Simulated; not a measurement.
Values are calculated unless marked as measured or tabulated.
These are the eigenvalues of the occupied orbitals of an atom or ion with whole-number occupations (hartree). Code: a radial shooting solver on a logarithmic mesh with Libxc functionals. Model: scalar-relativistic Kohn-Sham, r2SCAN, spin-polarised, spherical densities, finite nucleus; meta-GGA in the generalised Kohn-Sham scheme; Fermi nuclear charge, rms radius of each element as measured or else 0.836 A^(1/3) + 0.57 fm.

orbital  eigenvalue
1s up     -5949.473
1s down   -5949.468
2s up     -1178.611
2s down   -1178.608
2p up     -924.3835
2p down   -924.3808
3s up     -313.1073
3s down   -313.0939
3p up     -244.3627
3p down   -244.3483
3d up     -196.5818
3d down   -196.5698
4s up     -88.80323
4s down   -88.79207
4p up     -66.43423
4p down   -66.42486
4d up     -48.13577
4d down   -48.12462
4f up     -30.27388
4f down   -30.25839
5s up     -24.03560
5s down   -23.99860
5p up     -16.79626
5p down   -16.75120
5d up     -10.33975
5d down   -10.28400
6s up      -6.52438
6p up      -4.60238
6p down    -4.53974
5f up      -4.35461
5f down    -4.29090

Which element is it, and in what charge state? The configuration may be excited. Open shells, if any, are filled with parallel spins first.

Answer. Z = 105, dubnium, charge +7: Db7+ in [Xe] 4f14 5d10 5f13 6s1 6p6. The list shows which subshells hold electrons but not how many an open one holds; the 1s level, -5949.5 hartree, gives Z - s = 109.1 by -(Z - s)^2/2, which with screening and relativity narrows Z to a few neighbours, and the depths of the outer levels then fix element, charge and occupations together.

Time and hardware: the calculation behind this took 0.28 s (wall time) on one thread (processor not recorded).
